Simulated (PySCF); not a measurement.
Unknown compound

The spectra below were simulated for a compound C$_{5}$H$_{8}$O$_{4}$Si.

¹H NMR (500 MHz, computed): δ 8.01 (s, 1H), 5.38 (m, 1H), 4.84 (m, 1H), 4.49 (m, 1H), 3.64 (m, 1H), 3.40 (m, 1H), 2.77 (m, 1H), 2.48 (m, 1H).

¹³C{¹H} NMR (computed): δ 238.0 (C), 165.2 (CH), 74.1 (CH2), 67.5 (CH2), 60.8 (CH2).

No solvent model, relativity neglected, one conformer. NMR shieldings at PBE0/pcSseg-1/GIAO; structure optimised with GFN2-xTB; PySCF 2.14.

Shifts are taken against calculated references (same method and geometry level): TMS for ¹H, ¹³C.

Which candidate is it?
A. O=C(O[SiH3])C(=O)OC1CC1
B. C[SiH2]C(=O)O[C@H]1CC(=O)O1
C. C=CCOC(=O)C(=O)O[SiH3]
D. O=CO[C@@H]1OCC(=O)C[SiH2]1
E. O=CO[Si@@H]1COCCC1=O

Answers

E. 

The formula gives 3 degrees of unsaturation (1 ring in the answer). 5 carbon signals for 5 carbons: no two carbons are equivalent. Carbon types of the structure: 1 × C, 1 × CH, 3 × CH2, leaving 1 H on heteroatoms. δC 238.0, 165.2: carbonyl carbon. δC 74.1: sp3 CH2 bonded to O; pulled downfield by the heteroatom. δC 67.5: sp3 CH2 bonded to O and Si; pulled downfield by the heteroatom. δC 60.8: sp3 CH2 α to a carbonyl. δH 4.49, 3.40: hydrogen on an sp3 CH2 bonded to O; its carbon carries O, an electronegative neighbour.

The others: O=CO[C@@H]1OCC(=O)C[SiH2]1 has carbons computed at 213.1, 163.1, 90.9, 74.6, 29.7, with a different DEPT pattern; C=CCOC(=O)C(=O)O[SiH3] would give 5 signals for carbon-bound and other non-exchanging H, not 8; C[SiH2]C(=O)O[C@H]1CC(=O)O1 would give 6 signals for carbon-bound and other non-exchanging H, not 8; O=C(O[SiH3])C(=O)OC1CC1 would give 4 carbon signals, not 5.

Shifts are as computed. Against solution values, carbons near 30 ppm lie about +3 ppm off and those near 130 ppm about +5 ppm. Of 1309 compounds with measured shifts, 239 miss one by over three times the rms of a fit or turn the order of signals round; such compounds aren't used in these exercises. Multiplicities follow the n + 1 count of equivalent neighbours, as no J values were calculated; m marks all less simple cases, F and P coupling included.

Cost: 5 timed runs behind this (PBE0/pcSseg-1 NMR shielding; inputs of 18 atoms) took 51 s to 2 min of wall time each (median 98 s), on one thread of various AMD EPYC and Arm Neoverse processors (where recorded). Some hosts were shared with other jobs, which can slow a run.
